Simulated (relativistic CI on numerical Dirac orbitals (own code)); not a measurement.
Level scheme of Es³⁰⁺

Computed by Dirac-Coulomb-Breit CI, orbitals from a KLI potential per configuration, QED by a radiative potential, unscaled Slater integrals (own radial code, finite nucleus).

Configurations in the expansion (outside the closed core [Kr] 4d10): 4f¹⁴5s²5p⁶5d, 4f¹⁴5s²5p⁶5f, 4f¹⁴5s²5p⁵5d², 4f¹⁴5s²5p⁶5g, 4f¹⁴5s²5p⁶6s, 4f¹⁴5s5p⁶5d², 4f¹⁴5s²5p⁵5d5f, 4f¹⁴5s²5p⁶6p, 4f¹⁴5s²5p⁵5d5g, 4f¹⁴5s5p⁶5d5f, 4f¹⁴5s²5p⁶6d, 4f¹⁴5s²5p⁵5d6s, 4f¹⁴5s5p⁶5d5g, 4f¹⁴5s²5p⁶6f, 4f¹⁴5s²5p⁶7s, 4f¹⁴5s²5p⁵5d6p, 4f¹⁴5s²5p⁶7p, 4f¹⁴5s²5p⁶6g, 4f¹³5s²5p⁶5d², 4f¹⁴5p⁶5d³, 4f¹⁴5p⁵5d⁴, 4f¹⁴5p⁵5d³5f, 4f¹⁴5p⁶5d5f², 4f¹⁴5p⁶5f³, 4f¹⁴5p⁵5d²5f², 4f¹⁴5p⁶5f²5g, 4f¹⁴5p⁶5f²6s, 4f¹⁴5p⁵5d5f³, 4f¹⁴5s5p⁶5f², 4f¹⁴5s5p⁵5f³. Double excitations out of closed p, d and f shells are left out; levels of such configurations are missing from the list, as are those of other unlisted configurations, and high levels can miss mixing partners. These lack a partner that the ground configuration has and come out too high: 4f¹⁴5s²5p⁵5d5g, 4f¹⁴5s²5p⁵5d6s, 4f¹⁴5s²5p⁵5d6p, 4f¹³5s²5p⁶5d², 4f¹⁴5s²5p⁶6p.

The lowest level is 4f¹⁴5s²5p⁶5d ²D3/2, with 100 % of that term; Hund's rules for 4f¹⁴5s²5p⁶5d give ²D with J = 3/2, in agreement.

| No. | Configuration | Term | J | E (cm⁻¹) | % | Next component (%) | jj configuration (%) |
| --- | --- | --- | --- | --- | --- | --- | --- |
| 1 | 4f¹⁴5s²5p⁶5d | ²D | 3/2 | 0 | 100 |  | 5d3/2 (100) |
| 2 | 4f¹⁴5s²5p⁶5d | ²D | 5/2 | 151058 | 100 |  | 5d5/2 (100) |
| 3 | 4f¹⁴5s²5p⁵5d² | ⁴D° | 3/2 | 971208 | 41 | 24 ⁴F° | 5p3/2^3 5d3/2^2 (98) |
| 4 | 4f¹⁴5s²5p⁵5d² | ⁴D° | 1/2 | 975699 | 84 | 14 ²P° | 5p3/2^3 5d3/2^2 (91) |
| 5 | 4f¹⁴5s²5p⁵5d² | ⁴F° | 5/2 | 991561 | 35 | 23 ²D° | 5p3/2^3 5d3/2^2 (96) |
| 6 | 4f¹⁴5s²5p⁵5d² | ²G° | 7/2 | 1001115 | 33 | 31 ⁴G° | 5p3/2^3 5d3/2^2 (99) |
| 7 | 4f¹⁴5s²5p⁵5d² | ²P° | 3/2 | 1043713 | 29 | 25 ⁴P° | 5p3/2^3 5d3/2^2 (95) |
| 8 | 4f¹⁴5s²5p⁵5d² | ⁴D° | 5/2 | 1106027 | 47 | 25 ⁴P° | 5p3/2^3 5d3/2 5d5/2 (99) |
| 9 | 4f¹⁴5s²5p⁵5d² | ⁴G° | 9/2 | 1124095 | 70 | 17 ²G° | 5p3/2^3 5d3/2 5d5/2 (99) |
| 10 | 4f¹⁴5s²5p⁵5d² | ⁴D° | 7/2 | 1127038 | 39 | 39 ⁴F° | 5p3/2^3 5d3/2 5d5/2 (95) |
| 11 | 4f¹⁴5s²5p⁵5d² | ⁴D° | 3/2 | 1139248 | 43 | 35 ²D° | 5p3/2^3 5d3/2 5d5/2 (95) |
| 12 | 4f¹⁴5s²5p⁵5d² | ⁴P° | 5/2 | 1141236 | 37 | 37 ²F° | 5p3/2^3 5d3/2 5d5/2 (97) |
| 13 | 4f¹⁴5s²5p⁵5d² | ²H° | 11/2 | 1147961 | 65 | 35 ⁴G° | 5p3/2^3 5d3/2 5d5/2 (97) |
| 14 | 4f¹⁴5s²5p⁵5d² | ²G° | 7/2 | 1153842 | 45 | 31 ²F° | 5p3/2^3 5d3/2 5d5/2 (99) |
| 15 | 4f¹⁴5s²5p⁵5d² | ²S° | 1/2 | 1164887 | 32 | 32 ⁴P° | 5p3/2^3 5d3/2 5d5/2 (99) |
| 16 | 4f¹⁴5s²5p⁵5d² | ²F° | 7/2 | 1178549 | 34 | 29 ⁴D° | 5p3/2^3 5d3/2 5d5/2 (97) |
| 17 | 4f¹⁴5s²5p⁵5d² | ⁴D° | 5/2 | 1182097 | 43 | 41 ²D° | 5p3/2^3 5d3/2 5d5/2 (98) |
| 18 | 4f¹⁴5s²5p⁵5d² | ⁴S° | 3/2 | 1188768 | 33 | 31 ²D° | 5p3/2^3 5d3/2 5d5/2 (97) |
| 19 | 4f¹⁴5s²5p⁵5d² | ²G° | 9/2 | 1194292 | 61 | 19 ²H° | 5p3/2^3 5d3/2 5d5/2 (98) |
| 20 | 4f¹⁴5s²5p⁵5d² | ²F° | 5/2 | 1237259 | 65 | 21 4f¹⁴5s²5p⁶5f ²F° | 5p3/2^3 5d3/2 5d5/2 (72) |
| 21 | 4f¹⁴5s²5p⁵5d² | ²D° | 3/2 | 1267816 | 41 | 29 ⁴F° | 5p3/2^3 5d3/2 5d5/2 (93) |
| 22 | 4f¹⁴5s²5p⁵5d² | ⁴G° | 11/2 | 1275336 | 65 | 35 ²H° | 5p3/2^3 5d5/2^2 (97) |
| 23 | 4f¹⁴5s²5p⁵5d² | ²D° | 5/2 | 1289920 | 53 | 19 ²F° | 5p3/2^3 5d5/2^2 (99) |
| 24 | 4f¹⁴5s²5p⁵5d² | ²F° | 7/2 | 1295232 | 46 | 36 ⁴D° | 5p3/2^3 5d5/2^2 (90) |
| 25 | 4f¹⁴5s²5p⁵5d² | ²G° | 9/2 | 1303387 | 45 | 45 ⁴F° | 5p3/2^3 5d5/2^2 (97) |
| 26 | 4f¹⁴5s²5p⁵5d² | ²P° | 1/2 | 1304003 | 74 | 15 ⁴D° | 5p3/2^3 5d3/2 5d5/2 (67) |
| 27 | 4f¹⁴5s²5p⁵5d² | ²P° | 1/2 | 1329867 | 56 | 29 ²S° | 5p3/2^3 5d5/2^2 (75) |
| 28 | 4f¹⁴5s²5p⁵5d² | ²F° | 7/2 | 1360810 | 41 | 27 ⁴D° | 5p3/2^3 5d5/2^2 (84) |
| 29 | 4f¹⁴5s²5p⁵5d² | ²P° | 3/2 | 1379658 | 60 | 22 ²D° | 5p3/2^3 5d5/2^2 (99) |
| 30 | 4f¹⁴5s²5p⁵5d² | ²P° | 3/2 | 1441952 | 50 | 16 ²D° | 5p3/2^3 5d5/2^2 (92) |
| 31 | 4f¹⁴5s²5p⁵5d² | ²D° | 5/2 | 1447577 | 51 | 13 ⁴D° | 5p3/2^3 5d5/2^2 (71) |
| 32 | 4f¹⁴5s²5p⁶5f | ²F° | 5/2 | 1486352 | 68 | 17 4f¹⁴5s²5p⁵5d² ²F° | 5f5/2 (68) |
| 33 | 4f¹⁴5s²5p⁶5f | ²F° | 7/2 | 1501126 | 75 | 12 4f¹⁴5s²5p⁵5d² ²G° | 5f7/2 (75) |
| 34 | 4f¹⁴5s²5p⁶6s | ²S | 1/2 | 1647334 | 99 |  | 6s (99) |
| 35 | 4f¹⁴5s²5p⁵5d² | ⁴G° | 5/2 | 1878388 | 47 | 42 ²F° | 5p1/2 5p3/2^4 5d3/2^2 (96) |
| 36 | 4f¹⁴5s²5p⁶6p | ²P° | 1/2 | 1957976 | 67 | 18 4f¹⁴5s²5p⁵5d² ²P° | 6p1/2 (67) |
| 37 | 4f¹⁴5s²5p⁵5d² | ²P° | 1/2 | 1983264 | 36 | 32 4f¹⁴5s²5p⁶6p ²P° | 5p1/2 5p3/2^4 5d3/2^2 (64) |
| 38 | 4f¹⁴5s²5p⁵5d² | ⁴G° | 7/2 | 2003608 | 48 | 23 ²G° | 5p1/2 5p3/2^4 5d3/2 5d5/2 (99) |
| 39 | 4f¹⁴5s²5p⁵5d² | ²D° | 3/2 | 2003945 | 57 | 28 ⁴F° | 5p1/2 5p3/2^4 5d3/2^2 (77) |
| 40 | 4f¹⁴5s²5p⁵5d² | ²D° | 5/2 | 2009466 | 27 | 20 ⁴F° | 5p1/2 5p3/2^4 5d3/2 5d5/2 (99) |
| 41 | 4f¹⁴5s²5p⁵5d² | ⁴D° | 3/2 | 2022144 | 37 | 29 ²D° | 5p1/2 5p3/2^4 5d3/2 5d5/2 (80) |
| 42 | 4f¹⁴5s²5p⁵5d² | ⁴P° | 1/2 | 2023054 | 46 | 27 ⁴D° | 5p1/2 5p3/2^4 5d3/2 5d5/2 (99) |
| 43 | 4f¹⁴5s²5p⁵5d² | ²H° | 9/2 | 2034615 | 50 | 34 ²G° | 5p1/2 5p3/2^4 5d3/2 5d5/2 (98) |
| 44 | 4f¹⁴5s²5p⁵5d² | ²D° | 5/2 | 2123573 | 44 | 21 ⁴D° | 5p1/2 5p3/2^4 5d3/2 5d5/2 (97) |
| 45 | 4f¹⁴5s²5p⁵5d² | ²F° | 7/2 | 2129551 | 51 | 28 ⁴D° | 5p1/2 5p3/2^4 5d3/2 5d5/2 (82) |
| 46 | 4f¹⁴5s²5p⁵5d² | ²P° | 3/2 | 2139095 | 49 | 18 ⁴D° | 5p1/2 5p3/2^4 5d3/2 5d5/2 (97) |
| 47 | 4f¹⁴5s²5p⁵5d² | ²F° | 7/2 | 2165756 | 37 | 25 ²G° | 5p1/2 5p3/2^4 5d5/2^2 (84) |
| 48 | 4f¹⁴5s²5p⁵5d² | ²G° | 9/2 | 2180709 | 42 | 21 ²H° | 5p1/2 5p3/2^4 5d5/2^2 (98) |
| 49 | 4f¹⁴5s²5p⁵5d² | ²P° | 3/2 | 2182474 | 31 | 25 ²D° | 5p1/2 5p3/2^4 5d5/2^2 (99) |
| 50 | 4f¹⁴5s²5p⁵5d² | ²F° | 5/2 | 2193814 | 38 | 33 ²D° | 5p1/2 5p3/2^4 5d5/2^2 (99) |
| 51 | 4f¹⁴5s²5p⁵5d² | ²P° | 1/2 | 2241994 | 78 | 15 ⁴D° | 5p1/2 5p3/2^4 5d5/2^2 (98) |
| 52 | 4f¹⁴5s²5p⁵5d5f | ⁴G | 5/2 | 2327757 | 89 | 9 ²F | 5p3/2^3 5d3/2 5f5/2 (97) |
| 53 | 4f¹⁴5s²5p⁶6p | ²P° | 3/2 | 2333653 | 99 | 1 4f¹⁴5s²5p⁵5d6s ²P° | 6p3/2 (99) |
| 54 | 4f¹⁴5s²5p⁵5d5f | ⁴F | 3/2 | 2360076 | 50 | 19 ²D | 5p3/2^3 5d3/2 5f5/2 (78) |
| 55 | 4f¹⁴5s²5p⁵5d5f | ⁴G | 7/2 | 2364137 | 55 | 25 ⁴H | 5p3/2^3 5d3/2 5f5/2 (83) |
| 56 | 4f¹⁴5s²5p⁵5d5f | ²I | 11/2 | 2374280 | 44 | 35 ⁴I | 5p3/2^3 5d3/2 5f5/2 (99) |
| 57 | 4f¹⁴5s²5p⁵5d5f | ⁴F | 5/2 | 2379173 | 33 | 24 ²D | 5p3/2^3 5d3/2 5f5/2 (71) |
| 58 | 4f¹⁴5s²5p⁵5d5f | ⁴D | 1/2 | 2389640 | 64 | 26 ²P | 5p3/2^3 5d3/2 5f5/2 (95) |
| 59 | 4f¹⁴5s²5p⁵5d5f | ⁴H | 9/2 | 2390632 | 35 | 24 ²H | 5p3/2^3 5d3/2 5f5/2 (97) |
| 60 | 4f¹⁴5s²5p⁵5d5f | ⁴F | 3/2 | 2403615 | 38 | 38 ⁴D | 5p3/2^3 5d3/2 5f5/2 (79) |
| 61 | 4f¹⁴5s²5p⁵5d5f | ⁴G | 7/2 | 2410466 | 26 | 23 ²G | 5p3/2^3 5d3/2 5f5/2 (87) |
| 62 | 4f¹⁴5s²5p⁵5d5f | ⁴F | 5/2 | 2411876 | 42 | 19 ⁴D | 5p3/2^3 5d3/2 5f5/2 (76) |
| 63 | 4f¹⁴5s²5p⁵5d5f | ⁴P | 1/2 | 2414039 | 48 | 17 ²S | 5p3/2^3 5d3/2 5f5/2 (62) |
| 64 | 4f¹⁴5s²5p⁵5d5f | ²F | 7/2 | 2416630 | 28 | 22 ²G | 5p3/2^3 5d3/2 5f7/2 (83) |
| 65 | 4f¹⁴5s²5p⁵5d5f | ⁴G | 9/2 | 2427864 | 48 | 27 ⁴F | 5p3/2^3 5d3/2 5f7/2 (82) |
| 66 | 4f¹⁴5s²5p⁵5d5f | ⁴I | 13/2 | 2431833 | 65 | 27 ²I | 5p3/2^3 5d3/2 5f7/2 (79) |
| 67 | 4f¹⁴5s²5p⁵5d5f | ²H | 11/2 | 2433315 | 41 | 33 ⁴G | 5p3/2^3 5d3/2 5f7/2 (92) |
| 68 | 4f¹⁴5s²5p⁵5d5f | ⁴D | 7/2 | 2444159 | 28 | 26 ²G | 5p3/2^3 5d3/2 5f7/2 (80) |
| 69 | 4f¹⁴5s²5p⁵5d5f | ²H | 9/2 | 2447524 | 35 | 20 ⁴G | 5p3/2^3 5d3/2 5f7/2 (80) |
| 70 | 4f¹⁴5s²5p⁵5d5f | ²F | 5/2 | 2449094 | 37 | 21 ²D | 5p3/2^3 5d3/2 5f7/2 (72) |

Energies count from the lowest computed level; ° marks odd parity. Filled j subshells are mostly left out of the jj labels.

The mean weight of the leading LS term, summed over parents, in these 70 levels is 51 %, and that of the leading jj configuration (from the same eigenvectors) 89 %, so jj coupling describes them better and the LS labels are nominal.

At this charge energies of transitions that change n are usually good to better than 1 %, and those within a shell (Δn = 0) to a few per cent.

LS names give the leading component of a level, which can be under half, so a name can repeat, a term be missing and a line seem to break the LS rules.

The calculation behind this took 18 s of wall time on one thread of Intel Xeon Platinum 8488C (Sapphire Rapids). The host was shared with other jobs, which can slow a run.
